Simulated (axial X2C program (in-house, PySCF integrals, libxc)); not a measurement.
## Worked dissociation energy of HAt: HF, without spin–orbit coupling

All values were computed with an in-house all-electron X2C program for linear molecules (integrals from PySCF). Spin-free means the one-electron spin-free X2C Hamiltonian. Basis: At dyall-cv3z [12s14p10d5f1g], H dyall-v3z [6s2p1d] (cores contracted in-house); Gaussian nuclei, density fitting, unrestricted open shells. Masses: At 209.987 u, H 1.008 u.

Molecular state: M_S = 0, Λ = 0 (closed shell).

| Item | Value |
| --- | --- |
| E(At) (2M_S = 1, M_L = 0) | -22867.473556 hartree |
| E(H) (2M_S = 1, M_L = 0) | -0.500004 hartree |
| E(HAt) at Re | -22868.045827 hartree |
| ωe | 2281.0 cm⁻¹ |
| ωexe | 28.5 cm⁻¹ |

Work out De and D0.

De = -22867.473556 + (-0.500004) − (-22868.045827) = 0.07227 hartree = 1.966 eV. The zero-point energy is ωe/2 − ωexe/4 = 1133 cm⁻¹ = 0.141 eV, so D0 = 1.826 eV.

Occupations by symmetry block were frozen at the best pattern of an incomplete PBE0 search. The closed shell is kept restricted, so the energy runs too high when the bond is stretched far. Dissociation energies refer to the lowest single-determinant-based atoms at the same level and basis. Spin–orbit coupling changes these values markedly for this molecule (Re by over 0.02 Å or De by over 0.25 eV), so the spin-free numbers are a model. Spin-free De lacks the spin–orbit lowering of the heavy p-block atom, a tenth of an eV or more for 4p and 5p, up to an eV for 6p and one to two eV for 7p atoms, less what an open-shell molecule gains itself.

Hartree–Fock lacks correlation and underbinds, often by eV.

Each atomic determinant is the lowest at this level and need not be a pure term. Totals compare only within one Hamiltonian and basis.

Cost: the run behind this (2 atoms in its input) took 1.2 s of wall time on one thread of Arm Neoverse V1. The host was shared with other jobs, which can slow a run.
